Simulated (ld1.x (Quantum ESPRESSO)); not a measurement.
# Pr ultrasoft: all-electron and pseudo phase curves

```json
{"Element": "Pr (Z = 59)", "Generator": "ld1.x (Quantum ESPRESSO) 7.5", "Type": "ultrasoft", "Functional": "PBE", "Relativity": "fully relativistic", "Frozen core": "[Kr] 4d10", "Valence charge": "13", "Reference configuration": "4f3 5s2 5p6 5d0 6s2 6p0", "Partial waves": "5s (bound): rcut 2.20, rcutus 2.30 bohr; 6s (bound): rcut 2.20, rcutus 2.30 bohr; 5p (bound): rcut 2.30, rcutus 2.85 bohr; 6p (bound, empty): rcut 2.30, rcutus 2.85 bohr; 5d (bound, empty): rcut 2.10, rcutus 2.35 bohr; 5d channel at 0.2 Ry: rcut 2.10, rcutus 2.35 bohr; 4f (bound): rcut 1.55, rcutus 1.80 bohr; 4f channel at 5.2 Ry: rcut 1.55, rcutus 1.80 bohr", "Local potential": "all-electron potential smoothed inside 1.85 bohr (lloc = -1)", "Core correction": "none", "Augmentation charge": "built from norm-conserving waves at rcut, not smoothed further"}
```

Open shells are filled in proportion to 2j + 1 (rel_dist='average').

The phase is arctan(r·u′/u) with u = r·R(r), unwrapped; energies in Ry, scanned from -5 to 5 Ry. A pole is an energy at which the radial function vanishes at the test radius. The pseudo phase is shifted by a multiple of π to meet the all-electron one at the reference energy, and phase errors are pseudo minus all-electron; the curves can meet again beyond the range given. Levels narrower than the energy grid can be missing from the lists of poles.

| channel | radius (bohr) | reference energy (Ry) | poles, all-electron | poles, pseudo | unbroken range about the reference energy with phases within 0.05 rad | phase error 1 Ry above the reference energy (rad) |
| --- | --- | --- | --- | --- | --- | --- |
| s | 3.09 | -0.25 | -2.80, 2.57 | -2.88, -2.59, 3.42 | not even at the reference energy | +0.699 |
| p1/2 | 3.09 | -0.10 | -1.56, 3.54 | -4.80, -1.62, 0.89 | not even at the reference energy | -1.646 |
| p3/2 | 3.09 | -0.09 | -1.31, 3.84 | -1.36, 0.67 | not even at the reference energy | -2.416 |
| d3/2 | 3.09 | -0.16 | 0.63 | 0.56 | not even at the reference energy | -0.016 |
| d5/2 | 3.09 | -0.14 | 0.67 | 0.61 | not even at the reference energy | -0.016 |
| f5/2 | 3.09 | -0.11 | -0.05, 3.20 | -0.14 | not even at the reference energy | +0.123 |
| f7/2 | 3.09 | -0.08 | -0.02, 3.22 | -0.11 | not even at the reference energy | +0.128 |

A Bessel basis up to 400 Ry misses an occupied level by 0.28 Ry, so cutoffs and ghosts were not judged. Its overlap operator is not positive definite in a basis up to 400 Ry (lowest eigenvalue s -0.05, p1/2 -0.21, p3/2 -0.14), so the file is unfit for use: the generalised eigenproblem breaks down once the basis is large enough, and its test numbers describe a broken file. The potential misses its own reference levels by up to 1.2 eV, so it is not fit for use.

Phases in the p1/2 channel:

```tsv
E (Ry)	all-electron	pseudo
-5.00	1.413	4.600
-4.48	1.402	1.376
-3.96	1.387	1.382
-3.44	1.367	1.368
-2.92	1.335	1.341
-2.40	1.263	1.271
-1.88	0.373	-0.537
-1.36	-1.681	-1.677
-0.84	-1.798	-1.754
-0.32	-1.900	-1.807
0.20	-2.085	-1.884
0.72	-2.650	-2.901
1.24	-3.915	-4.963
1.76	-4.397	-5.101
2.28	-4.559	-5.279
2.80	-4.641	-5.620
3.32	-4.694	-6.301
3.84	-4.735	-6.994
4.36	-4.773	-7.340
4.88	-4.814	-7.508
```

Time and hardware: the calculation behind this needed 4.6 s (wall time) on one thread (processor not recorded).
